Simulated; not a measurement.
The same ligand exchange along the group O, S, Se.

Calculated with an electronic-structure code (gas phase, PBE0-D4/def2-TZVP geometries, no zero-point term in ΔE). CCSD(T)/CBS adds triple-zeta CCSD(T) − MP2 to the extrapolated MP2 energy (def2 sets, frozen cores). This one scheme is used for every species. DFT in def2-TZVPP. For Se outer-core shells are correlated without core-valence functions, which leaves a few kJ/mol of doubt a bond. Scalar relativity is left out up to krypton. One conformer a species, not always the lowest.

| reaction | CCSD(T)/CBS(def2) (eV) |
| --- | --- |
| `CBC=O` + `BNC` → `BN(C)BC` + `C=O` | -1.03 |
| `CBC=S` + `BNC` → `BN(C)BC` + `C=S` | -0.76 |
| `CBC=[Se]` + `BNC` → `BN(C)BC` + `C=[Se]` | ? |

Fill in the missing values. (An estimate is asked.)

The calculation gave: `CBC=[Se]` + `BNC` → `BN(C)BC` + `C=[Se]`: -0.69 eV.

Largest T1 diagnostic: 0.019, for `CBC=S`.

Wall-clock times of runs on species here: CCSD(T)/def2-TZVPP single point (8 runs), 1 s to 3.3 min each. They ran on 2 to 4 threads of various AMD EPYC and Arm Neoverse processors (where recorded). Some shared hosts; development build.
